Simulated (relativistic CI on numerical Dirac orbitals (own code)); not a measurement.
Method of calculation: Dirac-Coulomb-Breit CI, orbitals from a KLI potential per configuration, model QED, unscaled Slater integrals (own radial code, finite nucleus).

Configuration list (outside the closed core [Ne]): 3s2 3p6, 3s2 3p5 3d, 3s 3p6 3d, 3s2 3p5 4s, 3s2 3p5 4p, 3s2 3p5 4d, 3s2 3p5 4f, 3s 3p6 4s, 3s 3p6 4p, 3s2 3p5 5s, 3s 3p6 4d, 3p6 3d 4p, 3s2 3p5 5p, 3s 3p6 4f, 3s2 3p5 5d, 3s2 3p5 5f, 3s2 3p5 5g, 3s2 3p5 6s, 3s2 3p5 6p, 3s2 3p5 6d, 3s 3p6 5s, 3s 3p6 5p, 3p6 3d2, 3p5 3d3, 3p5 3d2 4s, 3p5 3d2 4p, 3p5 3d2 4d, 3p5 3d2 4f, 3p6 3d 4s, 3p5 3d 4s2, 3p5 3d 4s 4p, 3p5 3d 4s 4d, 3p5 3d 4s 4f. Double excitations out of closed p, d and f shells are left out; levels of such configurations are missing from the list, as are those of other unlisted configurations, and high levels can miss mixing partners. These lack a partner that the ground configuration has and come out too high: 3s2 3p5 5s, 3s2 3p5 5p, 3s2 3p5 5d, 3s2 3p5 5f, 3s2 3p5 5g.

At this charge energies of transitions that change n are usually good to better than 1 %, and those within a shell (Δn = 0) to a few per cent.

Outline of the computed level scheme of Lv XCIX. Lowest level of each configuration: 3s2 3p6 1S_0 at 0.00 eV; 3s2 3p5 3d 3P°_0 at 433.59 eV; 3s 3p6 3d 3D_1 at 4480.35 eV; 3s2 3p5 4s 3P°_2 at 6046.02 eV; 3s2 3p5 4p 3P_1 at 6211.18 eV; 3s2 3p5 4d 3P°_0 at 7816.02 eV; 3s2 3p5 4f 3D_1 at 8225.82 eV; 3p6 3d2 3F_2 at 8990.65 eV; 3p5 3d3 3D°_2 at 9430.56 eV.

Some strong electric-dipole decays among the lowest 45 levels: 3s2 3p5 4f 3G_4 → 3s2 3p5 3d 3F°_3 (1.5e+15 s⁻¹); 3s2 3p5 4f 3G_5 → 3s2 3p5 3d 3F°_4 (1.5e+15 s⁻¹); 3s2 3p5 4d 1P°_1 → 3s2 3p6 1S_0 (1.5e+15 s⁻¹); 3s2 3p5 4f 3F_4 → 3s2 3p5 3d 3D°_3 (1.3e+15 s⁻¹); 3s2 3p5 4f 1F_3 → 3s2 3p5 3d 1D°_2 (1.2e+15 s⁻¹); 3s2 3p5 4f 3F_3 → 3s2 3p5 3d 3D°_2 (1.2e+15 s⁻¹); 3s2 3p5 4f 1D_2 → 3s2 3p5 3d 1P°_1 (1.2e+15 s⁻¹); 3s2 3p5 4f 3D_2 → 3s2 3p5 3d 3P°_1 (9.5e+14 s⁻¹).

LS names give the leading component of a level, which can be under half, so a name can repeat, a term be missing and a line seem to break the LS rules.

Run time: the calculation behind this took 9.3 s on one thread of Intel Xeon Platinum 8375C (Ice Lake). The host was shared with other jobs.
